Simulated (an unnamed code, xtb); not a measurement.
One start relaxed at several levels (xtb for GFN2-xTB, else the unnamed code in def2-TZVP; the unnamed code runs restricted): Si(Me)Cl3 (intended: SMILES C[Si](Cl)(Cl)Cl), torsions set: H6-C1-Si2-Cl3 = 0 deg.

```xyz
8

C      0.2499    -0.7723     0.6822
Si    -0.1958     0.6118    -0.5377
Cl     1.4806     1.3475    -1.3978
Cl    -1.4104    -0.1164    -1.9823
Cl    -1.1515     2.1115     0.4265
H      1.3241    -0.9420     0.7190
H     -0.0769    -0.5297     1.6894
H     -0.2198    -1.7103     0.4005
```
Charge 0, spin multiplicity 1.

The start has about C3v symmetry, which a relaxation tends to keep; saddle points are then followed down their imaginary modes, and whether a run stops on one can hang on numerical noise. Bonds are judged by distance (1.2 times the sum of covalent radii, 1.32 for bridging hydrogen, 1.5 where pieces are held stiffly; atoms across a flat four-ring of two O, N, S or halogen bridges, and doubly bridged s-block atoms, are not joined).

```json
[
 {"level": "GFN2-xTB", "first stationary point": "first-order saddle, 101i cm⁻¹", "lowering from it (kcal/mol)": "0.6", "final structure": "same bonds", "point group": "C3v", "Cl–Si bonds (Å)": "2.023", "C–Si bonds (Å)": "1.900", "C–H bonds (Å)": "1.086", "lowest mode (cm⁻¹)": "101", "rough cost (core-s, shared machine)": "-"},
 {"level": "PBE", "first stationary point": "first-order saddle, 157i cm⁻¹", "lowering from it (kcal/mol)": "1.5", "final structure": "same bonds", "point group": "C3v", "Cl–Si bonds (Å)": "2.057", "C–Si bonds (Å)": "1.855", "C–H bonds (Å)": "1.099", "lowest mode (cm⁻¹)": "147", "rough cost (core-s, shared machine)": "300"},
 {"level": "PBE0", "first stationary point": "minimum", "lowering from it (kcal/mol)": "0.0", "final structure": "same bonds", "point group": "C3v", "Cl–Si bonds (Å)": "?", "C–Si bonds (Å)": "?", "C–H bonds (Å)": "?", "lowest mode (cm⁻¹)": "?", "rough cost (core-s, shared machine)": "500"}
]
```

### Question
Estimate the withheld PBE0 entries.

### Answer

- PBE0, Cl–Si bonds (Å): 2.040
- PBE0, C–Si bonds (Å): 1.842
- PBE0, C–H bonds (Å): 1.092
- PBE0, lowest mode (cm⁻¹): 152
